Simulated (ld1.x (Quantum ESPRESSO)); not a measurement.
chromium: excitation energies, all-electron against TM semilocal

```
Element                 : chromium (Cr)
Generator               : ld1.x (Quantum ESPRESSO) 7.5
Type                    : norm-conserving Troullier–Martins (semilocal form)
Functional              : PBE
Relativity              : scalar-relativistic
Frozen core             : [Ne]
Valence charge          : 14
Reference configuration : 3s2 3p6 3d5 4s1 4p0
Partial waves           : 3s (bound): rc 1.35 bohr; 3p (bound): rc 1.35 bohr; 3d (bound): rc 2.00 bohr
Local potential         : the d channel
Core correction         : full core density, not smoothed (it rises at the typed radius of 1.20 bohr, so ld1.x skipped the fit)
```

Occupied shells without a wave of their own: 4s. They enter only through the test configuration that unscreens the potential, and ld1.x also counts them in the model core charge.

Energies are relative to the spin-unpolarised reference configuration 3s2 3p6 3d5 4s1 4p0; without spin polarisation the order of configurations can differ from experiment.

ld1.x takes every shell without a wave as core, so the model core holds the 4s electrons as well and exchange and correlation see them twice. This cancels in the reference configuration, but the file is broken for other ones, and its errors say nothing about a proper core correction.

```tsv
valence configuration	charge	ΔE all-electron (eV)	error AE − PS (meV)
3s2 3p6 3d5 4s0 4p0	+1	6.901	-645
3s2 3p6 3d4 4s0 4p0	+2	22.953	-1194
3s2 3p6 3d3 4s0 4p0	+3	53.702	-1725
3s2 3p6 3d2 4s0 4p0	+4	102.062	-1692
3s2 3p5 3d5 4s1 4p0	+1	51.513	-288
3s2 3p6 3d4 4s2 4p0	0	-0.100	+507
3s2 3p6 3d5.5 4s0.5 4p0	0	0.726	-182
```

Levels in the configuration 3s2 3p6 3d5.5 4s0.5 4p0:

```tsv
level	all-electron (eV)	pseudo (eV)
3s	-72.669	-72.769
3p	-44.169	-44.253
3d	-1.942	-2.027
4s	-3.712	-4.137
```

The potential misses its own reference levels by up to 0.4 eV.

Run time: the run behind this took 1.5 s on one thread (processor not recorded).
